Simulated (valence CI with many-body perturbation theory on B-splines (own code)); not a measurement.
Level structure of Hs XCIV

Calculated by configuration interaction combined with many-body perturbation theory (CI+MBPT): five valence electrons over a frozen Dirac-Fock core [Ne], radial functions for each j: 11 s, 11 p, 10 d, 8 f, 5 g, 2 h, with the one-electron correlation potential Σ1 (screened to all orders), the two-electron term Σ2, the three-electron term Σ3, Breit, model QED; selected single and double excitations, second order for the rest, scaled by the run's own slope (own B-spline code, finite nucleus).

No measured spectrum was set against this ion. As an estimate, large intervals hold to a few tenths of a per cent, small ones and those within an open d or f shell to about a per cent. Among the levels kept, up to 3800 cm⁻¹ of a level comes from second order outside the variational space, and about a tenth of that is noise between levels of different J, which matters for small intervals.

Levels 136 to 180 of 180, with energies above the lowest level, (3s^2 3p1/2^2 3p3/2) J=3/2. "Leading %" is the weight of the configuration and term that name the level; weights of strongly mixed levels are sums over their largest components and can fall short. In the jj column 3d3/2^4 stands for four electrons in 3d with j = 3/2. Lifetimes count E1, E2, E3, M1 and M2 decay at the calculated energies, and are blank where another channel may lead or the interval is too uncertain; long ones can be off by a factor of two.

```
No.  Configuration  Term     J  E (eV)  Leading %                     Leading jj     Second component  Lifetime
136     3s 3p2 3d2    4P   1/2  5981.2         20  3s 3p1/2 3p3/2 3d3/2^2 (80 %)   18 % 3s 3p2 3d2 6D   4.21 fs
137      3s 3p3 3d   4D°   1/2  5981.3         40  3s 3p1/2 3p3/2^2 3d5/2 (89 %)   21 % 3s 3p3 3d 2P°   38.7 fs
138         3p4 3d    2F   7/2  5983.7         10  3s 3p1/2 3p3/2 3d3/2^2 (70 %)   10 % 3s 3p2 3d2 4D   4.20 fs
139      3s 3p3 3d   4D°   5/2  6001.8         34  3s 3p1/2 3p3/2^2 3d5/2 (91 %)   25 % 3s 3p3 3d 4P°   38.8 fs
140        3s2 3d3    2D   3/2  6002.6         13  3s 3p1/2 3p3/2 3d3/2^2 (54 %)      10 % 3s2 3d3 4F   4.81 fs
141      3s 3p3 3d   4D°   3/2  6012.9         35  3s 3p1/2 3p3/2^2 3d5/2 (96 %)   22 % 3s 3p3 3d 2D°   29.6 fs
142      3s 3p3 3d   2F°   7/2  6013.8         46  3s 3p1/2 3p3/2^2 3d5/2 (80 %)   13 % 3s 3p3 3d 4D°   34.6 fs
143      3s 3p3 3d   2S°   1/2  6013.9         43  3s 3p1/2 3p3/2^2 3d5/2 (95 %)   32 % 3s 3p3 3d 2P°   33.8 fs
144     3s 3p2 3d2    2P   1/2  6014.3         38  3s 3p1/2 3p3/2 3d3/2^2 (99 %)   21 % 3s 3p2 3d2 4D   4.33 fs
145      3s 3p3 3d   4D°   5/2  6014.3         29  3s 3p1/2 3p3/2^2 3d5/2 (85 %)   17 % 3s 3p3 3d 4P°   29.4 fs
146      3s 3p3 3d   2G°   9/2  6023.7         40  3s 3p1/2 3p3/2^2 3d5/2 (58 %)  18 % 3s2 3p 3d2 4G°   23.5 fs
147      3s 3p3 3d   2P°   3/2  6024.3         45  3s 3p1/2 3p3/2^2 3d5/2 (80 %)   15 % 3s 3p3 3d 4S°   29.6 fs
148      3s 3p3 3d   4D°   7/2  6027.2         18  3s 3p1/2 3p3/2^2 3d5/2 (72 %)   13 % 3s 3p3 3d 2G°   24.2 fs
149      3s 3p3 3d   4D°   5/2  6031.7         24  3s 3p1/2 3p3/2^2 3d5/2 (71 %)   12 % 3s 3p3 3d 2D°   18.9 fs
150     3s 3p2 3d2    2F   5/2  6036.7         29  3s 3p1/2 3p3/2 3d3/2^2 (88 %)   18 % 3s 3p2 3d2 4G   3.10 fs
151     3s 3p2 3d2    2D   3/2  6041.4         15  3s 3p1/2 3p3/2 3d3/2^2 (81 %)   12 % 3s 3p2 3d2 4F   3.69 fs
152     3s 3p2 3d2    2P   1/2  6046.1         31  3s 3p1/2 3p3/2 3d3/2^2 (90 %)   22 % 3s 3p2 3d2 4D   3.36 fs
153      3s 3p3 3d   2D°   5/2  6048.8         39  3s 3p1/2 3p3/2^2 3d5/2 (93 %)   22 % 3s 3p3 3d 4P°   37.9 fs
154      3s 3p3 3d   4D°   7/2  6053.1         35  3s 3p1/2 3p3/2^2 3d5/2 (89 %)   23 % 3s 3p3 3d 2F°   9.17 fs
155      3s 3p3 3d   2P°   3/2  6055.9         22  3s 3p1/2 3p3/2^2 3d5/2 (74 %)   13 % 3s 3p3 3d 2D°   36.2 fs
156      3s 3p3 3d   2F°   7/2  6056.0         39  3s 3p1/2 3p3/2^2 3d5/2 (90 %)   22 % 3s 3p3 3d 4F°   14.5 fs
157      3s 3p3 3d   2D°   5/2  6060.8         30  3s 3p1/2 3p3/2^2 3d5/2 (81 %)   23 % 3s 3p3 3d 2F°   20.3 fs
158      3s 3p3 3d   4D°   1/2  6065.5         19  3s 3p1/2 3p3/2^2 3d5/2 (65 %)   19 % 3s 3p3 3d 2S°   24.1 fs
159      3s 3p3 3d   2P°   3/2  6078.0         22  3s 3p1/2 3p3/2^2 3d5/2 (81 %)   19 % 3s 3p3 3d 2D°   14.6 fs
160      3s 3p3 3d   2D°   3/2  6085.4         22  3s 3p1/2 3p3/2^2 3d5/2 (78 %)   10 % 3s 3p3 3d 2P°   10.1 fs
161      3s 3p3 3d   4D°   5/2  6085.6         12  3s 3p1/2 3p3/2^2 3d5/2 (71 %)   12 % 3s 3p3 3d 2D°   9.04 fs
162     3s2 3p 3d2   4G°   9/2  6087.9         44  3s^2 3p3/2 3d3/2 3d5/2 (67 %)   22 % 3s 3p3 3d 2G°   6.04 fs
163     3s2 3p 3d2   2H°  11/2  6088.4         74  3s^2 3p3/2 3d3/2 3d5/2 (97 %)  23 % 3s2 3p 3d2 4G°   12.1 fs
164     3s2 3p 3d2   4F°   7/2  6102.3         26  3s^2 3p3/2 3d3/2 3d5/2 (60 %)   18 % 3s 3p3 3d 2F°   4.68 fs
165     3s2 3p 3d2   2G°   7/2  6104.9         39  3s^2 3p3/2 3d3/2 3d5/2 (92 %)  20 % 3s2 3p 3d2 4D°   9.63 fs
166     3s2 3p 3d2   4D°   5/2  6110.1         28  3s^2 3p3/2 3d3/2 3d5/2 (72 %)  15 % 3s2 3p 3d2 2F°   8.18 fs
167     3s2 3p 3d2   4P°   5/2  6110.9         40  3s^2 3p3/2 3d3/2 3d5/2 (75 %)  14 % 3s2 3p 3d2 4D°   5.59 fs
168        3s2 3d3    2D   3/2  6112.4         26            3s^2 3d3/2^3 (58 %)      21 % 3s2 3d3 4F   2.38 fs
169     3s2 3p 3d2   4D°   3/2  6117.0         20  3s^2 3p3/2 3d3/2 3d5/2 (66 %)  19 % 3s2 3p 3d2 2D°   5.67 fs
170      3s 3p3 3d   2S°   1/2  6127.2         21  3s^2 3p3/2 3d3/2 3d5/2 (57 %)  20 % 3s2 3p 3d2 2S°   4.65 fs
171     3s2 3p 3d2   2G°   7/2  6136.8         31  3s^2 3p3/2 3d3/2 3d5/2 (76 %)  15 % 3s2 3p 3d2 2F°   5.68 fs
172     3s2 3p 3d2   2G°   9/2  6139.3         58  3s^2 3p3/2 3d3/2 3d5/2 (83 %)  16 % 3s2 3p 3d2 2H°   6.78 fs
173     3s2 3p 3d2   4D°   5/2  6146.9         30  3s^2 3p3/2 3d3/2 3d5/2 (69 %)  18 % 3s2 3p 3d2 2D°   5.43 fs
174     3s2 3p 3d2   2D°   3/2  6150.1         46  3s^2 3p3/2 3d3/2 3d5/2 (85 %)  10 % 3s2 3p 3d2 4P°   7.41 fs
175     3s2 3p 3d2   4S°   3/2  6159.7         22  3s^2 3p3/2 3d3/2 3d5/2 (60 %)   14 % 3s 3p3 3d 2P°   4.43 fs
176     3s2 3p 3d2   2P°   1/2  6160.6         68  3s^2 3p3/2 3d3/2 3d5/2 (92 %)  19 % 3s2 3p 3d2 4D°   9.04 fs
177     3s2 3p 3d2   2F°   5/2  6165.0         62  3s^2 3p3/2 3d3/2 3d5/2 (77 %)  12 % 3s2 3p 3d2 2D°   5.99 fs
178      3s 3p 3d3   4F°   3/2  6247.4         10   3p1/2^2 3p3/2 3d3/2^2 (61 %)      9 % 3p3 3d2 4F°    191 fs
179        3p3 3d2   4F°   5/2  6280.5         12   3p1/2^2 3p3/2 3d3/2^2 (80 %)     10 % 3p3 3d2 4G°   31.6 fs
180        3p3 3d2   4D°   1/2  6282.9         42   3p1/2^2 3p3/2 3d3/2^2 (88 %)     20 % 3p3 3d2 2P°   27.7 fs
```

Where two levels of one J and parity lie close, their mixing, g and order are uncertain.

Cost: the calculation behind this took 2.5 min (wall time) on one thread of Arm Neoverse V1. The host was shared with other jobs.
